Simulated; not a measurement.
Species: Ac I. Configuration: [Rn] 6d1 7s2. Calculated with a radial shooting solver on a logarithmic mesh with Libxc functionals: scalar-relativistic Kohn-Sham, LDA (Slater exchange, Perdew-Wang correlation), spin-polarised, spherical densities, finite nucleus; open shells are filled with parallel spins first (spin-orbit coupling, left out, can overturn this in heavy ions); Fermi nuclear charge, rms radius 5.6697 fm; hard spherical wall at 8 bohr. Some entries of the table are withheld. Estimate them.

| orbital | occ. | eigenvalue (eV) | <1/r> (bohr^-1) |
|---|---|---|---|
| 1s down | 1 | -106908.5 | 115.6 |
| 1s up | 1 | -106908.5 | 115.6 |
| 2s up | 1 | -19739.34 | 27.23 |
| 2s down | 1 | -19739.33 | 27.23 |
| 2p up | 3 | -16593.87 | 23.15 |
| 2p down | 3 | -16593.86 | 23.15 |
| 3s up | 1 | -4921.628 | 10.06 |
| 3s down | 1 | -4921.623 | 10.06 |
| 3p up | 3 | -4040.287 | 8.905 |
| 3p down | 3 | -4040.281 | 8.905 |
| 3d up | 5 | -3232.388 | 8.295 |
| 3d down | 5 | -3232.380 | 8.295 |
| 4s up | 1 | -1221.211 | 4.379 |
| 4s down | 1 | -1221.202 | 4.379 |
| 4p up | 3 | -932.7156 | 3.883 |
| 4p down | 3 | -932.7062 | 3.883 |
| 4d up | 5 | -628.1128 | 3.506 |
| 4d down | 5 | -628.1019 | 3.506 |
| 4f up | 7 | -300.1631 | 3.154 |
| 4f down | 7 | -300.1515 | 3.154 |
| 5s up | 1 | -261.6236 | 1.946 |
| 5s down | 1 | -261.5931 | 1.946 |
| 5p up | 3 | -174.2128 | 1.682 |
| 5p down | 3 | -174.1828 | 1.682 |
| 5d up | 5 | -79.2886 | 1.372 |
| 5d down | 5 | -79.2551 | 1.372 |
| 6s up | 1 | -39.9500 | 0.8193 |
| 6s down | 1 | -39.7964 | 0.8212 |
| 6p up | 3 | -19.5360 | 0.6501 |
| 6p down | 3 | -19.2645 | 0.6529 |
| 7s up | 1 | -3.4694 | 0.3088 |
| 7s down | 1 | -3.1236 | 0.3058 |
| 6d up | 1 | -1.7872 | 0.3798 |
| 6d down | 0 | -1.4005 | 0.3782 |
| 7p up | 0 | 0.2632 | (1) |
| 7p down | 0 | 0.5144 | (2) |
| 7d up | 0 | 6.2645 | 0.2906 |
| 7d down | 0 | 6.4608 | 0.2923 |

Answer. 
(1) 7p up <1/r> (bohr^-1): 0.2644
(2) 7p down <1/r> (bohr^-1): 0.2617

Cost: the calculation behind this took 0.33 s of wall time on one thread (processor not recorded).
